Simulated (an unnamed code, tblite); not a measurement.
Cost and result up the ladder for fac-Mo(C2H4)3(CO)3 (C9H12MoO3) (25 atoms). Total charge 0; singlet. Geometry: PBE-D4/def2-SVP.

Cartesian coordinates in Å:
```
Mo 0.314 0.341 0.224
C -0.916 -1.536 1.117
C 0.389 -1.740 1.549
H -1.664 -1.110 1.803
H -1.313 -2.094 0.255
H 1.058 -2.444 1.032
H 0.697 -1.461 2.569
C 0.833 2.126 -0.475
O 1.156 3.186 -0.842
C -1.759 0.618 -0.985
C -1.961 1.300 0.209
H -1.504 1.174 -1.900
H -2.178 -0.389 -1.131
H -2.523 0.844 1.039
H -1.850 2.394 0.262
C 2.221 0.074 0.708
O 3.346 -0.036 0.998
C 0.678 -1.252 -1.555
C 1.127 -0.044 -2.075
H 1.399 -1.985 -1.162
H -0.311 -1.647 -1.834
H 0.502 0.552 -2.757
H 2.200 0.204 -2.082
C 0.076 1.203 1.997
O -0.018 1.723 3.037
```

The unnamed code on 4 threads of Intel Xeon on a shared host; xTB runs through tblite. Times are rough, summed over both states, and most runs start from the orbitals of an earlier one. No level here is sound enough to serve as a yardstick. The other state is a doublet.

In the def2 sets Mo takes a core potential; there is no spin–orbit coupling. The xTB rows come from tblite.

Raw xTB energies of ions are shifted by several eV.

```json
{"level": "GFN1-xTB", "functions": "81"}
{"level": "GFN2-xTB", "functions": "69"}
{"level": "PBE-D4/def2-TZVP (with forces)", "functions": "484", "wall time": "3.3 min"}
{"level": "r2SCAN-D4/def2-TZVP", "functions": "484", "wall time": "9.6 min"}
```

Problem. Estimate what each level gives for the vertical IE (eV).

Solution. 
```tsv
level	vertical IE (eV)
GFN1-xTB	13.62
GFN2-xTB	12.17
PBE-D4/def2-TZVP (with forces)	7.80
r2SCAN-D4/def2-TZVP	7.74
```
